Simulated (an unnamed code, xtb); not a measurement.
Molecule: BiBr (charge 0, triplet). SMILES: [Br][Bi]
Structure (B3LYP-D3(BJ)/def2-TZVP (unnamed code) minimum search):
```
Bi
Br 1 2.6092
```
Charge 0, spin multiplicity 3.

Harmonic wavenumbers from GFN2-xTB (xtb, at its own minimum), cm⁻¹: 212.

**Question.** Give the harmonic wavenumbers at B3LYP-D3(BJ)/def2-TZVP (unnamed code, finite differences of forces, unscaled).

**Answer.** 218 cm⁻¹. Zero-point energy 0.3 kcal/mol.

**Question.** From these and the geometry, give the ideal-gas thermochemistry at 298.15 K and 1 atm (rigid rotor, harmonic oscillator).

**Answer.** Point group C∞v, rotational symmetry number 1. Rotational constants 1.284, 1.284 GHz. S(trans) 42.88, S(rot) 18.85, S(vib) 1.98, S(elec, spin only) 2.18, S 65.9 cal/(mol K). H(298) - H(0) 2.41 kcal/mol; G - E(el) -16.9 kcal/mol. These values leave out spin–orbit coupling and count the triplet as threefold degenerate. In real BiBr, spin–orbit coupling splits the triplet by far more than kT and leaves a non-degenerate 0⁺ ground level, so the electronic entropy is close to zero: the spin-only term makes S too high and G too low.
